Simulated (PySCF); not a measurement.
**Finite-field polarisability of Br²⁺ (bromine, charge +2)**

[Ar] 3d10 4s2 4p3, high-spin 4S determinant. Computed with PySCF 2.14 in aug-cc-pwCVTZ-PP with ECP10MDF, with a scalar-relativistic core potential. Frozen: 3s2 3p6 3d10. Energy changes in a uniform field (μhartree):

```csv
axis,F (au),HF,MP2,CCSD,CCSD(T)
x,0.0049,-100.868,-98.944,-98.925,-98.873
x,0.0098,-403.516,-395.824,-395.749,-395.543
```

Task: Derive α along x at CCSD(T) from the two fields.

Result: With ΔE = −αF²/2 − γF⁴/24, α = −(16 ΔE(F) − ΔE(2F))/(6F²) = 8.236 bohr³.

Task: And the mean polarisability at each level?

Result: HF 8.402, MP2 8.242, CCSD 8.240, CCSD(T) 8.236 bohr³.
